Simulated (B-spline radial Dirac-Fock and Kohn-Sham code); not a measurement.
# X-ray scattering factor of Po²⁷⁺

System: polonium as Po²⁷⁺ in the configuration [Kr] 4d10 4f11.

Input file task.json (cfg lists n, l and occupation; rrms is the nuclear radius in fm):

```json
{"items": [{
  "Z": 84,
  "q": 27,
  "cfg": [[1, 0, 2], [2, 0, 2], [2, 1, 6], [3, 0, 2], [3, 1, 6], [3, 2, 10], [4, 0, 2], [4, 1, 6], [4, 2, 10], [4, 3, 11]],
  "A": 209,
  "rrms": 5.5628,
  "do": ["scatter"],
  "s": [0.0, 0.05, 0.1, 0.15, 0.2, 0.25, 0.3, 0.35, 0.4, 0.45, 0.5, 0.6, 0.7, 0.8, 0.9, 1.0, 1.1, 1.2, 1.4, 1.6, 1.8, 2.0, 2.5, 3.0, 3.5, 4.0, 5.0, 6.0],
  "pz": [0, 0.1, 0.2, 0.3, 0.4, 0.5, 0.6, 0.8, 1.0, 1.2, 1.4, 1.6, 1.8, 2.0, 2.5, 3.0, 4.0, 5.0, 7.0, 10.0, 15.0, 20.0, 30.0, 40.0, 60.0, 100.0],
  "hv_scatter": [2000, 5000, 30000, 50000, 100000, 200000, 500000, 1000000]
}]}
```

Run with: `python xray_run.py task.json out`

Method: Dirac-Fock orbitals of the configuration average with a finite nucleus. Computed with a radial finite-basis atomic code. f₀ is the Fourier transform of the spherical electron density, S the Waller-Hartree incoherent function, and s = sin θ/λ. The electron scattering factor follows from the Mott-Bethe formula f_e = 0.023934 Å⁻¹·(Z − f₀)/s².

```csv
s (Å⁻¹),f₀,S,f_e (Å)
0,57.000,0.000,–
0.05,56.896,0.075,259.478
0.1,56.588,0.299,65.609
0.15,56.078,0.666,29.701
0.2,55.377,1.167,17.127
0.25,54.495,1.792,11.299
0.3,53.446,2.526,8.125
0.35,52.246,3.355,6.204
0.4,50.913,4.263,4.949
0.45,49.467,5.234,4.082
0.5,47.926,6.251,3.454
0.6,44.644,8.372,2.616
0.7,41.226,10.527,2.089
0.8,37.816,12.646,1.727
0.9,34.532,14.685,1.462
1,31.465,16.623,1.257
1.1,28.677,18.455,1.094
1.2,26.199,20.186,0.961
1.4,22.188,23.386,0.755
1.6,19.297,26.294,0.605
1.8,17.253,28.955,0.493
2,15.764,31.378,0.408
2.5,13.110,36.380,0.271
3,10.857,40.037,0.195
3.5,8.850,42.743,0.147
4,7.275,44.840,0.115
5,5.442,47.931,0.075
6,4.571,50.089,0.053
```

f₀ starts at the number of electrons, 57, and has fallen to half at s ≈ 1.11 Å⁻¹. The sum of ⟨r²⟩ over the electrons is 5.627 bohr². For an ion f_e diverges as s goes to zero, because of the net charge.
